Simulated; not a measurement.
PBE against B3LYP (VWN5) for H8O2Si3 (SMILES O[Si@@H]([SiH3])O[SiH3]), multiplicity 1. Each level is taken at its own relaxed geometries (where no basis is named, def2-TZVP; DFT functionals carry a dispersion term only where D3 is named).

The structure compared is the lowest at B3LYP (VWN5) among those that both levels reach and that pass the checks made (modes over 15 cm⁻¹, clear bonding, no singlet with degenerate open orbitals and, where defined, T1 under 0.022 for singlets or 0.03 for open shells and <S²> within 0.1 of the pure value). Its geometry at B3LYP (VWN5):

```xyz
13

O      0.5419     2.1160     0.2548
Si     0.4181     0.7475    -0.6609
Si     2.1305    -0.6758     0.0986
O     -1.0566     0.0481    -0.5104
Si    -2.2627    -0.6535     0.3499
H      0.0607     2.9027    -0.0175
H      0.5444     1.0927    -2.0992
H      3.4568    -0.0556    -0.1442
H      1.9877    -0.9512     1.5501
H      2.0764    -1.9674    -0.6328
H     -1.7049    -1.6107     1.3349
H     -3.1492    -1.3750    -0.5894
H     -3.0431     0.3822     1.0661
```
Charge 0, spin multiplicity 1.

```tsv
quantity	PBE	B3LYP (VWN5)	PBE − B3LYP (VWN5)
O[Si@@H]([SiH3])O[SiH3] (C1) above O[Si@@H]([SiH3])O[SiH3] (C1) [another conformation, Si–O–Si–Si torsions 131° against 58°] (kcal/mol)	0.3	0.2	+0.2
mean O–H bond (Å)	0.970	0.961	+0.009
mean O–Si bond (Å)	1.658	1.643	+0.015
mean Si–H bond (Å)	1.496	1.483	+0.013
mean Si–Si bond (Å)	2.355	2.353	+0.002
highest mode (cm⁻¹)	3746	3848	-103
harmonic zero-point energy (kcal/mol)	47.37	48.96	-1.59
```

Energy differences are electronic, without zero-point terms. The ab initio and DFT runs are restricted. Only some starts were tried; other isomers or loose complexes may lie lower. Modes are matched by rank, not by symmetry. 

B3LYP (VWN5) is itself an approximate functional, so these are differences between two approximations. Differences are taken before rounding.
Bonds are judged by distance (1.2 times the sum of covalent radii, 1.32 for bridging hydrogen, 1.5 where pieces are held stiffly; atoms across a flat four-ring of two O, N, S or halogen bridges, and doubly bridged s-block atoms, are not joined).
